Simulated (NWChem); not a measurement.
```tsv
	SMILES	formula	geometry optimised at
A	BN	BNH4	B3LYP/6-31G* (spherical d)
B	[NH2][GaH2]	GaNH4	B3LYP/6-31G* (spherical d)
C	[Cl][Cd][I]	CdICl	PBE0/def2-SVP
D	[Cl][CdH]	CdHCl	PBE0/def2-SVP
```

### Question
Rank by static isotropic polarisability, lowest first, as NWChem gives it at PBE/def2-SVPD; def2 core potentials past Kr.

### Answer
A (27.1 bohr³), B (43.3 bohr³), D (47.6 bohr³), C (85.7 bohr³)
